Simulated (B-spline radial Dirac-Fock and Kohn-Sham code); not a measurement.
# Total conversion coefficients of Fm against transition energy

Method: a Dirac-Hartree-Slater potential of the neutral atom with a Latter tail (no hole, which puts coefficients of high multipoles low close above an edge), finite nucleus with surface currents. Computed with a radial atomic solver. Subshells within 1 keV of threshold and pair formation are left out.

| energy (keV) | E3 | E4 | E5 | M1 | M4 | M5 |
| --- | --- | --- | --- | --- | --- | --- |
| 11.1 | 1.53e+08 | 7.91e+10 | 1.98e+13 | 1820 | 6.56e+11 | 1.89e+14 |
| 12.6 | 6.65e+07 | 2.71e+10 | 5.89e+12 | 1250 | 2.23e+11 | 5.27e+13 |
| 20 | 3.35e+06 | 5.91e+08 | 7.51e+10 | 315 | 4.61e+09 | 5.51e+11 |
| 31.9 | 438000 | 1.81e+07 | 1.06e+09 | 308 | 2.00e+08 | 8.48e+09 |
| 32.1 | 422000 | 1.73e+07 | 9.98e+08 | 303 | 1.91e+08 | 8.02e+09 |
| 49.5 | 34100 | 874000 | 2.50e+07 | 84.2 | 7.12e+06 | 1.94e+08 |
| 50 | 32200 | 817000 | 2.30e+07 | 81.7 | 6.61e+06 | 1.78e+08 |
| 55 | 18600 | 433000 | 1.07e+07 | 61.7 | 3.26e+06 | 8.04e+07 |
| 80.4 | 2170 | 36500 | 571000 | 20.3 | 210000 | 3.63e+06 |
| 84.8 | 1610 | 26000 | 385000 | 17.4 | 144000 | 2.38e+06 |
| 100 | 647 | 9150 | 115000 | 10.8 | 45800 | 649000 |
| 116 | 287 | 3620 | 39900 | 7.01 | 16700 | 206000 |
| 182 | 26.4 | 236 | 1810 | 8.45 | 936 | 7410 |
| 195 | 18.6 | 157 | 1140 | 6.95 | 623 | 4560 |
| 200 | 16.4 | 136 | 969 | 6.47 | 538 | 3830 |
| 254 | 5.11 | 35.0 | 208 | 3.30 | 144 | 775 |
| 268 | 3.98 | 26.0 | 149 | 2.84 | 109 | 551 |
| 296 | 2.54 | 15.2 | 81.0 | 2.16 | 66.1 | 297 |
| 302 | 2.32 | 13.7 | 71.7 | 2.04 | 59.9 | 263 |
| 314 | 1.96 | 11.2 | 56.7 | 1.83 | 49.5 | 208 |
| 418 | 0.611 | 2.71 | 11.0 | 0.830 | 13.4 | 41.9 |
| 423 | 0.585 | 2.56 | 10.3 | 0.804 | 12.7 | 39.3 |
| 429 | 0.555 | 2.40 | 9.57 | 0.773 | 12.0 | 36.5 |
| 441 | 0.501 | 2.11 | 8.25 | 0.717 | 10.6 | 31.7 |
| 500 | 0.322 | 1.21 | 4.29 | 0.508 | 6.30 | 16.8 |
| 502 | 0.317 | 1.19 | 4.21 | 0.503 | 6.20 | 16.5 |
| 617 | 0.164 | 0.519 | 1.56 | 0.287 | 2.75 | 6.30 |
| 1000 | 0.0460 | 0.105 | 0.227 | 0.0775 | 0.501 | 0.883 |
| 2000 | 0.0104 | 0.0185 | 0.0303 | 0.0115 | 0.0634 | 0.0908 |

Question: How fast do they fall between 617 and 2000 keV?

Answer: As powers of the energy: E3 E^-2.35, E4 E^-2.84, E5 E^-3.35, M1 E^-2.73, M4 E^-3.21, M5 E^-3.60. Within one type (E or M) the higher multipoles fall faster.
